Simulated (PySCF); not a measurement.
Computed shifts of a molecule C2H4F2OSi, B3LYP/pcSseg-1 in PySCF, GIAO, gas phase, atoms alike by connectivity averaged where their shifts nearly agree, in ppm (number of nuclei): ¹⁹F: -72.8 (2). ¹³C: 140.7 (1), 57.3 (1). ²⁹Si: -6.0 (1). ¹H: 5.41 (2), 4.40 (2). References: ¹⁹F against CFCl3 (σ = 161.7 ppm); ¹³C against TMS (σ = 181.3 ppm); ¹⁷O against H2O (σ = 333.8 ppm); ²⁹Si against TMS (σ = 338.7 ppm); ¹H against TMS (σ = 31.68 ppm), references at their B3LYP-D3(BJ)/def2-TZVP geometries, non-relativistic. Geometry optimised at B3LYP-D3(BJ)/def2-SVP. One conformer was computed; it need not be the lowest.

**Question.** Which structure fits?
(A) C=C(F)[Si@@H](O)F
(B) F[Si]1(F)CCO1
(C) F[C@@H]1CO[Si@H]1F
(D) FC1(F)OC[SiH2]1

**Answer.** D, FC1(F)OC[SiH2]1
